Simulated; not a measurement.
Gas-phase electronic energies from the program, PBE0-D4/def2-TZVP geometries. CBS: MP2 limit from def2 TZ/QZ plus the TZ coupled-cluster correction, frozen cores. DFT in def2-TZVPP. B3LYP here is the variant with VWN-RPA as its local correlation; programs differ in this. For Ge outer-core shells are correlated without core-valence functions, which leaves a few kJ/mol of doubt a bond. Scalar relativity is left out up to krypton. Each species was taken in one conformer, which may not be the lowest.

Consider the formal exchange of groups at a Ge–Ge bond: `[CH3][GeH2][GeH3]` + `FCC(F)Cl` → `FC[CH](Cl)[GeH3]` + `[CH3][GeH2][F]`.

Problem. Is it downhill or uphill in electronic energy at CCSD(T)/CBS, and by how much? (Estimate.)

Solution. The calculation gave: Downhill: ΔE = -91.0 kJ/mol.

Problem. What do these levels give: r2SCAN-D4, PBE0-D4, B2PLYP, r2SCAN, B3LYP, MP2/def2-TZVPP, CCSD/def2-TZVPP, CCSD(T)/def2-TZVPP, HF/def2-QZVPP, MP2/def2-QZVPP, SCS-MP2/def2-QZVPP, CCSD/CBS(def2)? (An estimate is asked.)

Solution. Computed: r2SCAN-D4 -77.3, PBE0-D4 -72.6, B2PLYP -86.0, r2SCAN -76.9, B3LYP -76.7, MP2/def2-TZVPP -98.6, CCSD/def2-TZVPP -87.4, CCSD(T)/def2-TZVPP -87.4, HF/def2-QZVPP -91.2, MP2/def2-QZVPP -101.6, SCS-MP2/def2-QZVPP -101.7, CCSD/CBS(def2) -91.0 kJ/mol.

Largest T1 diagnostic among the species: 0.011.

The D4 term adds −3.2 kJ/mol with B3LYP and −1.6 kJ/mol with PBE0; it sums over pairs of atoms, weighted by their polarisabilities, and B3LYP, whose exchange is more repulsive, gets the larger term. From PBE to PBE0 (25 % exact exchange), in def2-TZVPP and without D4, ΔE moves by −3.6 kJ/mol.

Wall-clock times of runs on species here (8 to 11 atoms): PBE0-D4/def2-TZVPP single point (4 runs), 2.1 to 6.5 s each; PBE0-D4/def2-TZVP vibrational analysis (3 runs), 66 s to 2.5 min each. They ran on 2 to 4 threads of AMD EPYC 7R13 (where recorded). Some hosts were shared, and the program was a development build.
